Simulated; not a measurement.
The numbers below are computed, except where a source is named.
Ionisation ladder of nobelium, from No III to No VII. Each ion is in the ground configuration listed by NIST, and IE = E(next ion) - E(this ion). Code: a radial shooting solver on a logarithmic mesh with Libxc functionals. Model: scalar-relativistic Kohn-Sham, SCAN, spin-polarised, spherical densities, finite nucleus; open shells are filled with parallel spins first (spin-orbit coupling, left out, can overturn this in heavy ions); meta-GGA in the generalised Kohn-Sham scheme; Fermi nuclear charge, rms radius 5.9 fm (estimated from 0.836 A^(1/3) + 0.57 fm).

| species | configuration | E (hartree) | IE, Delta-SCF (eV) | -e(HOMO) (eV) | HOMO | <r> HOMO (bohr) | IE, NIST (eV) | kind | error (eV) |
|---|---|---|---|---|---|---|---|---|---|
| No III | [Rn] 5f14 | -36546.3257 | 28.701 | 21.068 | 5f | 1.05 | 25.8 | semi-emp. | +2.901 |
| No IV | [Rn] 5f13 | -36545.2710 | 44.887 | 36.501 | 5f down | 1.01 | 41.5 | semi-emp. | +3.387 |
| No V | [Rn] 5f12 | -36543.6214 | 62.377 | 53.385 | 5f down | 0.977 | 60 | theory | +2.377 |
| No VI | [Rn] 5f11 | -36541.3291 | 80.960 | 71.450 | 5f down | 0.950 | 74 | theory | +6.960 |
| No VII | [Rn] 5f10 | -36538.3538 | 100.52 | 90.539 | 5f down | 0.926 | 97 | theory | +3.5 |

Reference values: NIST Atomic Spectra Database (exp. = measured, semi-emp. = semi-empirical, theory = theoretical value adopted there). The ionisation energy per charge of the ion left behind rises most, in proportion, at No IV ([Rn] 5f13), from 9.567 to 11.222 eV. Open shells are spherical and high-spin; term and fine-structure splittings are not resolved. Spin-orbit splitting is averaged out at the scalar-relativistic level.

Cost: 6 timed runs behind this took 0.39 to 0.42 s of wall time each (median 0.41 s), on one thread (processor not recorded).
